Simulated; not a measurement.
A set of 12 reactions (group exchange), with CCSD(T)/CBS values in kJ/mol:

| reaction | ΔE |
| --- | --- |
| `C[SiH2][SiH2]S` + GeH₄ → `S[SiH2][SiH2][GeH3]` + CH₄ | -33.5 |
| `CC[SiH2]N` + `CO[SiH2]F` → `CC[SiH2][SiH2]F` + `CON` | 389.6 |
| `C=C[SiH2][SiH3]` + `B[SiH2]/C=C/O` → `B[SiH2][SiH2][SiH3]` + `C=C/C=C\O` | -10.2 |
| `CC[Si]O` + `[F][AlH][NH][SiH3]` → `[CH3][Al]([F])[NH][SiH3]` + `C[Si]O` | -58.4 |
| `F/C(Cl)=C\[SiH3]` + `N=C=C(F)[SeH]` → `N=C=C([SiH3])[SeH]` + `F/C=C(\F)Cl` | -33.4 |
| `C=CB[SeH]` + `C=NC(C)=S` → `C=NB[SeH]` + `C=CC(C)=S` | -59.1 |
| `CO[SiH2][SiH3]` + `OCO[SiH3]` → `C[SiH2]OCO` + `O[SiH2][SiH3]` | -110.1 |
| `OCO[SiH3]` + `C#C[SiH](C)Cl` → `C#C[SiH]([SiH3])Cl` + `COCO` | 171.1 |
| `BN[SiH2]CO` + SiH₄ → `BN[SiH2][SiH3]` + CH₃OH | -10.5 |
| `[AlH2][O]C[SiH2][SiH3]` + `C#CN` → `NC#C[SiH2][SiH3]` + `C[O][AlH2]` | -62.4 |
| `FC[CH](F)[GeH3]` + CH₄ → `CC(F)CF` + GeH₄ | 1.7 |
| `C[SiH2][SiH](C)F` + `FC(Cl)C(F)(F)F` → `C[Si@H](F)[C@@H](F)Cl` + `C[SiH2]C(F)(F)F` | -11.1 |

Calculated with an electronic-structure code (gas phase, PBE0-D4/def2-TZVP geometries, no zero-point term in ΔE). CCSD(T)/CBS adds triple-zeta CCSD(T) − MP2 to the extrapolated MP2 energy (def2 sets, frozen cores). This one scheme is used for every species. Double bonds are as drawn, so ΔE can hold a change between cis and trans. Functionals use def2-TZVPP. B3LYP here is the variant with VWN-RPA as its local correlation; programs differ in this. For Ge, Se outer-core shells are correlated without core-valence functions, which leaves a few kJ/mol of doubt a bond. Scalar relativity is left out up to krypton. Each species was taken in one conformer, which may not be the lowest.

Q: Give the mean, mean absolute and largest difference (level minus CCSD(T)/CBS, kJ/mol) for: PBE-D4, PBE0-D4, B3LYP-D4, ωB97X-V, B2PLYP, r2SCAN, HF/def2-TZVPP, MP2/def2-TZVPP, CCSD/def2-TZVPP, CCSD(T)/def2-TZVPP, HF/def2-QZVPP, MP2/def2-QZVPP, HF/CBS(def2), CCSD/CBS(def2). (Estimate.)

A: The calculation gave: 
| level | mean | mean absolute | largest |
| --- | --- | --- | --- |
| PBE-D4 | -5.6 | 9.7 | -47.7 |
| PBE0-D4 | -3.9 | 6.8 | -28.9 |
| B3LYP-D4 | -3.0 | 4.8 | -14.7 |
| ωB97X-V | -0.5 | 4.5 | -17.6 |
| B2PLYP | -0.3 | 2.7 | 5.8 |
| r2SCAN | -1.6 | 4.5 | -14.0 |
| HF/def2-TZVPP | 0.0 | 14.3 | -50.2 |
| MP2/def2-TZVPP | 3.7 | 5.9 | 19.4 |
| CCSD/def2-TZVPP | 0.3 | 2.6 | -8.3 |
| CCSD(T)/def2-TZVPP | 0.3 | 2.3 | -5.4 |
| HF/def2-QZVPP | 0.4 | 14.9 | -49.6 |
| MP2/def2-QZVPP | 3.7 | 6.8 | 22.3 |
| HF/CBS(def2) | 0.5 | 15.0 | -49.5 |
| CCSD/CBS(def2) | 0.0 | 1.9 | -7.9 |

The largest T1 diagnostic in the set is 0.017, for `C=NC(C)=S` (customary mark 0.02).

CCSD(T)/CBS is a level of theory with its own doubt, and the functionals carry their triple-zeta basis error, so these figures describe this set and don't rank the functionals.

Wall times of runs on species here (5 to 14 atoms): PBE-D4/def2-TZVPP single point (45 runs), 0.3 to 3.4 s each on 2 to 4 threads; B3LYP-D4/def2-TZVPP single point (45 runs), 0.4 to 7.5 s each on 2 to 4 threads; wB97X-V/def2-TZVPP single point (45 runs), 0.75 to 12 s each on 2 to 4 threads; PBE0-D4/def2-TZVP relaxation (45 runs), 0.85 to 99 s each on 2 to 4 threads, plus one NVIDIA H100 GPU for one of the runs; CCSD(T)/def2-QZVPP single point (9 runs), 4.2 s to 2.9 min each on 2 threads, plus one NVIDIA H100 GPU for 4 of the runs; PBE0-D4/def2-TZVP vibrational analysis (30 runs), 1.7 s to 3.4 min each on 2 to 4 threads. They ran on various AMD EPYC, Arm Neoverse and Intel Xeon processors (where recorded). Some hosts and some GPUs were shared with other jobs. The program was a development build.
